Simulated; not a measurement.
CH6CuNS⁺, that is Cu(NH3)(SMe) with one electron fewer. Charge 1, multiplicity 2. Geometry PBE0-D4/def2-SVP, that of the neutral singlet; atoms count from 1.

```
atom   x (Å)   y (Å)   z (Å)
 Cu1   0.524  -0.616   0.302
  N2   0.785  -2.207  -0.815
  H3   1.215  -1.986  -1.714
  H4  -0.092  -2.690  -1.017
  H5   1.394  -2.887  -0.357
  S6   0.300   1.077   1.585
  C7  -0.846   2.142   0.642
  H8  -0.432   2.452  -0.330
  H9  -1.024   3.054   1.233
 H10  -1.823   1.663   0.469
```

Question: Estimate the Mulliken populations from the PBE0/def2-TZVP orbitals of the program.

Answer: 
```tsv
atom	charge (e)	spin (α − β)	d electrons
Cu1	0.20	0.08	9.77
N2	-0.55	0.00	–
H3	0.31	0.00	–
H4	0.31	0.00	–
H5	0.31	0.00	–
S6	0.19	0.90	–
C7	-0.36	-0.03	–
H8	0.19	0.03	–
H9	0.20	0.00	–
H10	0.19	0.03	–
```
Mulliken values and Mayer orders depend strongly on the basis.

Question: Where does the spin sit?

Answer: Summed by element: Cu 0.08, N 0.00, H 0.06, S 0.90, C -0.03, of 1 unpaired in all. Largest on single atoms: S6 0.90, Cu1 0.08, C7 -0.03.

Question: And the Mayer bond orders between bonded heavy atoms (over 0.3)?

Answer: Cu1–N2 0.60 (1.96 Å); Cu1–S6 1.01 (2.14 Å); S6–C7 0.98 (1.83 Å).
